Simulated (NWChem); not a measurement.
|  | SMILES | formula | geometry optimised at |
|---|---|---|---|
| A | [SiH3][SnH] | SnSiH4, singlet | PBE0/def2-SVP |
| B | Br[SiH2]C=C | C2H5BrSi | PBE-D3(BJ)/def2-SVP |
| C | [NH2][InH][NH2] | InN2H5 | PBE0/def2-SVP |
| D | [SH][SnH2][SH] | SnH4S2 | PBE0/def2-SVP |

### Question
Rank by dipole moment, lowest first, as NWChem gives it at B3PW91/def2-TZVP; def2 core potentials past Kr. Flexible species stand in one conformer each, which need not be the lowest.

### Answer
D (0.70 D), A (1.18 D), C (1.52 D), B (2.07 D)
